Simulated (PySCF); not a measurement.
Mean polarisability (bohr³) of eight silicon and germanium compounds: PBE beside B3LYP, computed with PySCF for isolated molecules in the bases named; differences from unrounded values. The eight are the first of their class met in an unordered collection, after screening for sound electronic states; none was chosen by its value. Each molecule has one DFT geometry for both levels.

```tsv
molecule	basis	B3LYP
C₂H₄FNOSi, SMILES O=C=N[SiH2]CF	def2-TZVP	58.7
BClH5NO2Si, SMILES OB(O)N[SiH2]Cl	def2-TZVP	63.7
C3H5ClOSi, SMILES O1C[Si@H](Cl)C=C1	def2-TZVP	72.2
CH7FOSi3, SMILES [SiH2]1[SiH2][C@H](O1)[SiH2]F	def2-TZVP	92.0
C₃H₅NOSi, SMILES C=C[SiH2]OC#N	def2-TZVP	68.5
C2H9NSi, SMILES CN([SiH3])C	def2-TZVP	61.3
C₄H₅FSi, SMILES C(/[SiH2]F)=C/C#C	def2-TZVP	70.5
BGeH6NO2, SMILES OB(O)[NH][GeH3]	def2-TZVP	58.2
```

Q: Estimate the PBE values and say how PBE differs from B3LYP over the set. (The exact figures need the calculation; the answer reports its results.)

A: 
```
molecule                                         PBE  difference
----------------------------------------------  ----  ----------
C₂H₄FNOSi, SMILES O=C=N[SiH2]CF                 61.0         2.3
BClH5NO2Si, SMILES OB(O)N[SiH2]Cl               66.4         2.7
C3H5ClOSi, SMILES O1C[Si@H](Cl)C=C1             74.3         2.1
CH7FOSi3, SMILES [SiH2]1[SiH2][C@H](O1)[SiH2]F  95.6         3.7
C₃H₅NOSi, SMILES C=C[SiH2]OC#N                  70.5         2.0
C2H9NSi, SMILES CN([SiH3])C                     63.6         2.2
C₄H₅FSi, SMILES C(/[SiH2]F)=C/C#C               72.3         1.8
BGeH6NO2, SMILES OB(O)[NH][GeH3]                60.6         2.4
```
PBE lies below B3LYP in 0 and above it in 8 of the eight; the mean signed difference is 2.4 and the largest 3.7 bohr³.
